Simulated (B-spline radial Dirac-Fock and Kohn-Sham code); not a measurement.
**L3 emission of Th⁵⁺**

System: thorium as Th⁵⁺, configuration [Xe] 4f14 5d10 6s2 6p5.

Method: one-electron (LDA, Dirac) transition rates at Dirac-Fock energies. Computed with a radial finite-basis atomic code.

| line | multipole | energy (eV) | rate (s⁻¹) | share (%) |
| --- | --- | --- | --- | --- |
| Lℓ | E1 | 11108.8 | 2.16e+14 | 4.41 |
| L3-M2 | E2 | 11462.6 | 2.74e+12 | 0.0559 |
| L3-M3 | E2 | 12246.7 | 2.48e+12 | 0.0507 |
| Lα2 | E1 | 12807.3 | 3.78e+14 | 7.72 |
| Lα1 | E1 | 12965.9 | 3.33e+15 | 67.9 |
| Lβ6 | E1 | 14964.3 | 5.52e+13 | 1.13 |
| Lβ15 | E1 | 15581.7 | 7.44e+13 | 1.52 |
| Lβ2 | E1 | 15619.3 | 6.80e+14 | 13.9 |
| L3-N7 | E2 | 15965.0 | 4.97e+12 | 0.101 |
| Lβ7 | E1 | 16002.9 | 1.39e+13 | 0.284 |
| L3-O4 | E1 | 16207.4 | 1.39e+13 | 0.284 |
| Lβ5 | E1 | 16214.3 | 1.28e+14 | 2.60 |
| L3-P1 | E1 | 16260.3 | 3.15e+12 | 0.0643 |

The listed lines hold 99.9 % of the radiative rate. The radiative width is 3.23 eV in the length form and 3.27 eV in the velocity form; the two differ because the transition energies are not eigenvalue differences of the potential that gave the orbitals.
